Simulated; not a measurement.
Reactions of `FC(F)(F)C(F)(F)Br`.

Isolated molecules relaxed with PBE0-D4/def2-TZVP; ΔE leaves out vibrations. CBS: MP2 limit from def2 TZ/QZ plus the TZ coupled-cluster correction, frozen cores. This one scheme is used for every species, atoms too. DFT in def2-TZVPP. No spin–orbit coupling; open shells (•) take unrestricted orbitals. Spin–orbit coupling would lower the free atoms: a little for C, F; clearly for Br. def2 core potentials past Kr. Bonds to Br, I, Sn are less sure, by a few kJ/mol each and by 10 to 20 or more in all where they break to atoms, as the def2 sets lack core-valence functions. Scalar relativity is left out up to krypton. Each species was taken in one conformer, which may not be the lowest.

```tsv
reaction	r2SCAN-D4 (kcal/mol)	ωB97X-V (kcal/mol)	CCSD(T)/CBS(def2) (kcal/mol)
`FC(F)(F)C(F)(F)Br` → Br• + 2 C• + 5 F•	747.3	740.4	736.2
`FC(F)(F)C(F)(F)Br` + HCl → `FC(F)(Cl)Br` + `FC(F)F`	6.1	6.4	6.5
`FC(F)(F)C(F)(F)Br` → Br• + `F[C](F)C(F)(F)F`•	70.6	71.5	75.2
`FC(F)(F)C(F)(F)Br` + HI → `FC(F)(Br)I` + `FC(F)F`	6.0	7.1	4.9
`FC(F)(F)C(F)(F)Br` + H₂ → `FC(F)C(F)(F)F` + HBr	-19.0	-21.4	-21.6
`FC(F)(F)C(F)(F)Br` + H–F → `FC(F)(F)C(F)(F)F` + HBr	-9.1	-9.8	-6.3
`FC(F)(F)C(F)(F)Br` + `[F][SnH3]` → `[F][SnH2][C](F)(F)F` + `FC(F)Br`	0.5	0.8	-0.3
`FC(F)(F)C(F)(F)Br` → `FC(F)(F)Br` + `F[C]F`	61.2	58.7	57.9
`FC(F)(F)C(F)(F)Br` + `C=CCO` → `C=CCOC(F)(F)F` + `FC(F)Br`	-8.2	-8.7	-7.3
```

Largest T1 diagnostic: 0.017, for `F[C]F`.

Wall times of runs on species here (2 to 13 atoms): PBE0-D4/def2-TZVPP single point (19 runs), 0.05 to 9 s each on 2 to 4 threads, plus one NVIDIA H100 GPU for one of the runs; PBE0-D4/def2-TZVP vibrational analysis (18 runs), 0.15 s to 3.4 min each on 2 to 4 threads, plus one NVIDIA H100 GPU for 4 of the runs. They ran on various AMD EPYC and Arm Neoverse processors (where recorded). Some hosts and some GPUs were shared, so the times are rough. The program was a development build.
